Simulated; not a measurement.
Cm0.375+, configuration [Xe] 4f14 5d(up 5, down 4.625) 5f7 6s2 6p6 6d1 7s2 (fractional occupations, a model configuration). Method: scalar-relativistic Kohn-Sham, LDA (Slater exchange, Perdew-Wang correlation), spin-polarised, spherical densities, point nucleus; open shells are filled with parallel spins first (spin-orbit coupling, left out, can overturn this in heavy ions); computed with a radial shooting solver on a logarithmic mesh with Libxc functionals.

X-ray form factor f0, the Fourier transform of the density (f0(0) = 95.625):

| sin(theta)/lambda (1/angstrom) | f0 (electrons) |
|---|---|
| 0.05 | 94.080 |
| 0.1 | 90.296 |
| 0.15 | 85.674 |
| 0.2 | 80.946 |
| 0.25 | 76.338 |
| 0.3 | 71.960 |
| 0.4 | 64.180 |
| 0.5 | 57.752 |
| 0.6 | 52.395 |
| 0.8 | 43.858 |
| 1 | 37.355 |
| 1.25 | 31.088 |
| 1.5 | 26.078 |
| 2 | 18.857 |

The run behind this took 0.51 s of wall time on one thread (processor not recorded).
